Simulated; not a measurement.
One group Y is varied and pulled off as a radical: adamantane-like cage (HSn)3(YSn)S6. All species are isolated molecules in the gas phase. Each species was relaxed from one start; no search for lower structures was made at this level. In the def2 sets, heavy atoms carry core potentials. Strings in code marks are SMILES.

These are the program with CAM-B3LYP-D3(BJ)/def2-SVP // PBE0-D3(BJ)/def2-SVP values and carry that method's errors. All candidates: neutral, multiplicity 1.

| Quantity | Result |
|---|---|
| LUMO | -0.89 eV |
| HOMO–LUMO gap | 7.50 eV |
| HOMO | -8.39 eV |

### Question
Say which member has these values.
A) adamantane-like cage (HSn)3(allylSn)S6
B) adamantane-like cage (HSn)3(n-butylSn)S6
C) adamantane-like cage (HSn)3(vinylSn)S6
D) adamantane-like cage (HSn)3(isopropylSn)S6

### Answer
A, adamantane-like cage (HSn)3(allylSn)S6. The others give adamantane-like cage (HSn)3(vinylSn)S6: -0.88 eV, 7.73 eV, -8.61 eV; adamantane-like cage (HSn)3(n-butylSn)S6: -0.81 eV, 7.75 eV, -8.56 eV; adamantane-like cage (HSn)3(isopropylSn)S6: -0.82 eV, 7.74 eV, -8.55 eV
